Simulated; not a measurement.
Basis sets compared for Si4C3. Total charge 0; singlet. Geometry r2SCAN-D4/def2-SVP. The program on 4 threads of Arm Neoverse V1 on a shared host; times are rough, and most runs start from earlier orbitals.

Cartesian coordinates in Å:
```
Si -1.7238 -1.9748 0.4050
Si -1.2780 0.1078 1.0505
Si 0.1260 -1.2447 -0.6925
Si 2.0169 -0.3618 -1.7494
C -0.4901 1.7474 1.2170
C 1.0230 0.4976 -0.5622
C 0.3260 1.2286 0.3316
```

The structure comes from a short search, and lower isomers may exist.

Binding counts from free atoms (Si triplet, C triplet) in the same basis, without a counterpoise term.

```json
{"level": "PBE-D4/def2-SVP", "functions": "114", "energy (Eh)": "-1270.9651", "HOMO (eV)": "-5.91", "LUMO (eV)": "-3.42", "binding per atom (eV)": "4.72", "wall time": "1.2 s"}
{"level": "PBE-D4/def2-TZVP", "functions": "241", "energy (Eh)": "-1271.4963", "HOMO (eV)": "-5.89", "LUMO (eV)": "-3.41", "binding per atom (eV)": "4.73", "wall time": "3.3 s"}
{"level": "PBE0-D4/def2-SVP", "functions": "114", "energy (Eh)": "-1271.0473", "HOMO (eV)": "-6.80", "LUMO (eV)": "-2.75", "binding per atom (eV)": "4.50", "wall time": "1.8 s"}
{"level": "PBE0-D4/def2-TZVP (with forces)", "functions": "241", "energy (Eh)": "-1271.5769", "HOMO (eV)": "-6.69", "LUMO (eV)": "-2.72", "binding per atom (eV)": "4.52", "wall time": "9 s"}
{"level": "ωB97M-V/def2-TZVP", "functions": "241", "energy (Eh)": "-1272.0775", "HOMO (eV)": "-8.38", "LUMO (eV)": "-0.84", "binding per atom (eV)": "4.39", "wall time": "17 s"}
```

Task: Estimate the rows for PBE-D4/def2-TZVPD, PBE0-D4/def2-TZVPD, ωB97M-V/def2-TZVPD.

Result: 
| level | functions | energy (Eh) | HOMO (eV) | LUMO (eV) | binding per atom (eV) | wall time |
| --- | --- | --- | --- | --- | --- | --- |
| PBE-D4/def2-TZVPD | 283 | -1271.4972 | -5.90 | -3.43 | 4.73 | 5 s |
| PBE0-D4/def2-TZVPD | 283 | -1271.5776 | -6.69 | -2.73 | 4.52 | 8 s |
| ωB97M-V/def2-TZVPD | 283 | -1272.0783 | -8.39 | -0.87 | 4.39 | 27 s |
